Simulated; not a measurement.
The cluster BiC8⁺. The state is a singlet with charge 1. Geometry PBE-D4/def2-SVP.

```xyz
9

Bi   -2.4387   -1.7621   -0.8667
C     1.5847    2.0984    0.6362
C     1.5276    0.6994    0.5136
C    -0.8654    1.2281   -0.1690
C    -0.4479   -2.2126   -0.3025
C     0.3750    1.6546    0.2374
C     0.5989   -1.5452    0.0636
C    -1.7835    0.4482   -0.5043
C     1.4491   -0.6089    0.3917
```

In the def2 sets Bi takes a core potential; there is no spin–orbit coupling. The restricted singlet is unstable towards broken spin symmetry at other levels; at PBE-D4/def2-SVP, PBE-D4/def2-TZVP, r2SCAN-D4/def2-TZVP, PBE0-D4/def2-SVP and others this wasn't settled. Another isomer (singlet) lies 0.87 eV lower at PBE0-D4/def2-TZVP; other spin states weren't run for this one.

**Question.** Estimate the orbital energies around the gap (eV) with PBE-D4/def2-SVP, PBE-D4/def2-TZVP, r2SCAN-D4/def2-TZVP, PBE0-D4/def2-SVP, PBE0-D4/def2-TZVP.

**Answer.** 
| orbital | PBE-D4/def2-SVP | PBE-D4/def2-TZVP | r2SCAN-D4/def2-TZVP | PBE0-D4/def2-SVP | PBE0-D4/def2-TZVP |
| --- | --- | --- | --- | --- | --- |
| HOMO−9 | -15.87 | -15.81 | -16.28 | -17.56 | -17.46 |
| HOMO−8 | -15.74 | -15.64 | -16.03 | -17.22 | -17.09 |
| HOMO−7 | -14.90 | -14.81 | -15.25 | -16.44 | -16.32 |
| HOMO−6 | -13.98 | -13.90 | -14.25 | -15.29 | -15.18 |
| HOMO−5 | -13.68 | -13.60 | -13.90 | -14.98 | -14.86 |
| HOMO−4 | -13.15 | -13.13 | -13.48 | -14.47 | -14.43 |
| HOMO−3 | -12.79 | -12.71 | -12.95 | -13.90 | -13.78 |
| HOMO−2 | -12.31 | -12.26 | -12.51 | -13.47 | -13.37 |
| HOMO−1 | -10.98 | -10.96 | -11.17 | -11.87 | -11.84 |
| HOMO | -10.69 | -10.62 | -10.76 | -11.48 | -11.38 |
| LUMO | -9.95 | -9.89 | -9.91 | -9.46 | -9.36 |
| LUMO+1 | -8.87 | -8.83 | -8.82 | -8.31 | -8.22 |
| LUMO+2 | -7.68 | -7.68 | -7.55 | -6.97 | -6.94 |
| LUMO+3 | -7.51 | -7.47 | -7.32 | -6.62 | -6.54 |
| LUMO+4 | -6.81 | -6.86 | -6.65 | -6.06 | -6.09 |
| LUMO+5 | -6.26 | -6.23 | -5.99 | -5.25 | -5.20 |

Wall-clock times with 9 atoms in the input: PBE-D4/def2-SVP single point, 1.6 s; PBE0-D4/def2-SVP single point, 2.3 s; PBE-D4/def2-TZVP single point, 4.3 s; r2SCAN-D4/def2-TZVP single point, 8.5 s; PBE0-D4/def2-TZVP single point, 9 s. They ran on 4 threads of Arm Neoverse V2. Launch command: `dft run in.yaml --threads 4 --pin off --events-out ev --progress --plain --max-ram 4787MiB`. This isn't a like-for-like benchmark. The hosts were shared with other jobs. The program was a development build.
